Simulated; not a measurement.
BMe2(chelate): r2SCAN-D4/def2-TZVP single points on relaxed structures, gas phase. Binding counts from free atoms in the multiplicity of their measured ground term, without zero-point energy. The structures are stationary points that may keep the symmetry of their start. Remarks come from the PBE and PBE0 runs and from stability tests at other levels; not every state was tested. HOMO above LUMO (over both spins in singlets and doublets, within one spin in higher multiplets; at PBE or PBE0), or a gap under 0.15 eV within one spin, warns that the state may not be the lowest or that an electron is smeared out.

| species | atoms | state | geometry | HOMO (eV) | LUMO (eV) | gap (eV) | vertical triplet (eV) | binding per atom (eV) | point group (within 0.1 Å) | remarks |
| --- | --- | --- | --- | --- | --- | --- | --- | --- | --- | --- |
| BMe2(k2-BH4) (C2H10B2) | 14 | singlet | PBE0-D4/def2-SVP | -7.78 | -0.98 | 6.80 | 6.18 | 3.79 | – | – |
| BMe2(nacnacH) (C5H11BN2) | 19 | singlet | PBE-D4/def2-SVP | -4.81 | -2.07 | 2.73 | 2.18 | 4.34 | C2v | – |
| BMe2(trop) (C9H11BO2) | 23 | singlet | PBE-D4/def2-SVP | -5.63 | -3.13 | 2.50 | 2.11 | 4.85 | C2v | gap within one spin near zero at PBE or PBE0 (triplet) |
| BMe2(dmap) (C7H18BNO) | 28 | singlet | PBE-D4/def2-SVP | -5.26 | 0.51 | 5.76 | 6.06 | 4.14 | – | – |

**Question.** Estimate the rows for BMe2(hfac) (C7H7BF6O2) (singlet, r2SCAN-D4/def2-SVP geometry).

**Answer.** 
```csv
species,atoms,state,geometry,HOMO (eV),LUMO (eV),gap (eV),vertical triplet (eV),binding per atom (eV),point group (within 0.1 Å)
BMe2(hfac) (C7H7BF6O2),23,singlet,r2SCAN-D4/def2-SVP,-6.75,-4.12,2.63,2.25,4.63,–
```

The gap (eV) runs from 2.50 (BMe2(trop)) to 6.80 (BMe2(k2-BH4)). The vertical triplet (eV) runs from 2.11 (BMe2(trop)) to 6.18 (BMe2(k2-BH4)).

Run times: 21 of the runs behind this (inputs of 14 to 28 atoms) took 3 s to 2 min of wall time each (median 15 s), on 2 to 4 threads of various AMD EPYC, Arm Neoverse and Intel Xeon processors, plus one NVIDIA H100 GPU for 4 of the runs. The hosts and some GPUs were shared with other jobs. The program was a development build.
